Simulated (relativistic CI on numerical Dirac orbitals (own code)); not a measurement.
The 17-electron sequence from Bk⁸⁰⁺ to Lr⁸⁶⁺

Computed by Dirac-Coulomb-Breit CI, orbitals from a KLI potential per configuration, model QED (radiative potential, 1s self-energy scaled to tabulated hydrogen-like ionisation energies), unscaled Slater integrals (own radial code, finite nucleus).

Configurations in the expansion (outside the closed core [Ne]): 3s2.3p5, 3s.3p6, 3s2.3p4.3d, 3s.3p5.3d, 3p6.3d, 3p5.3d2, 3p4.3d3. Double excitations out of closed p, d and f shells are left out; levels of such configurations are missing from the list, as are those of other unlisted configurations, and high levels can miss mixing partners.

Energies above each ion's lowest level, in eV. Levels are followed by their leading LS label, which can pass from one level to another where the coupling changes.

```tsv
Ion	3s2.3p5 2P°_3/2	3s2.3p4.3d 2D_3/2	3s2.3p4.3d 4D_5/2	3s2.3p4.3d 4P_1/2	3s2.3p4.3d 2F_7/2	3s2.3p4.3d 2D_3/2'	3s2.3p4.3d 2F_7/2'
Bk⁸⁰⁺	0	334.22	344.06	345.54	345.85	375.95	611.93
Cf⁸¹⁺	0	338.79	348.76	350.27	350.48	381.08	629.74
Es⁸²⁺	0	343.39	353.49	355.02	355.13	386.23	648.06
Fm⁸³⁺	0	348	358.23	359.8	359.8	391.4	666.89
Md⁸⁴⁺	0	352.64	363	364.59	364.49	396.59	686.26
No⁸⁵⁺	0	357.31	367.78	369.41	369.2	401.8	706.16
Lr⁸⁶⁺	0	361.99	372.59	374.24	373.93	407.04	726.63
```

The lowest level keeps the configuration 3s2.3p5 and J = 3/2 throughout.

Between Z = 100 and 103 the energy of 3s2.3p4.3d 2D_3/2 follows a local power law Z^1.3. For orientation: electrostatic splittings inside a shell grow about linearly with the screened charge, excitations that change n as its square, and fine structure as its fourth power; written in Z itself the exponents are larger, since the screened charge grows faster in proportion.

Run times: 7 timed runs behind this took 0.35 to 0.38 s of wall time each (median 0.35 s), on one thread of Arm Neoverse N1. The hosts were shared, so the times are rough.
